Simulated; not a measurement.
Po+, 83 electrons, occupied as [Hg] 6p3. Calculated with a radial shooting solver on a logarithmic mesh with Libxc functionals: scalar-relativistic Kohn-Sham, Slater X-alpha with alpha = 0.561, spin-polarised, spherical densities, finite nucleus; open shells are filled with parallel spins first (spin-orbit coupling, left out, can overturn this in heavy ions); Fermi nuclear charge, rms radius 5.5628 fm.

Unscreened Slater integrals over Kohn-Sham orbitals (cm^-1). They are taken over the spin-up orbitals.

\begin{tabular}{lr}
integral & value \\ \hline
F0(6p,6p) & 73232 \\
F2(6p,6p) & 39536 \\
F0(6p,6s) & 81902 \\
G1(6p,6s) & 49535 \\
F0(6p,5d) & 90868 \\
F2(6p,5d) & 27668 \\
G1(6p,5d) & 10277 \\
G3(6p,5d) & 8760.5 \\
F0(6p,5p) & 93142 \\
F2(6p,5p) & 21022 \\
G0(6p,5p) & 3460.1 \\
G2(6p,5p) & 4665.2 \\
F0(6s,6s) & 96056 \\
F0(6s,5d) & 114050 \\
G2(6s,5d) & 23125 \\
F0(6s,5p) & 118560 \\
G1(6s,5p) & 9066.6 \\
F0(5d,5d) & 165970 \\
F2(5d,5d) & 86779 \\
F4(5d,5d) & 58080 \\
F0(5d,5p) & 184780 \\
F2(5d,5p) & 93686 \\
G1(5d,5p) & 114640 \\
G3(5d,5p) & 71459 \\
F0(5p,5p) & 213000 \\
F2(5p,5p) & 114770 \\
\end{tabular}

Derived for the open shells (J is the average intra-shell exchange parameter used in DFT+U). 6p: J = F2/5 = 7907 cm^-1.

Timing: the calculation behind this needed 0.22 s on one thread (processor not recorded).
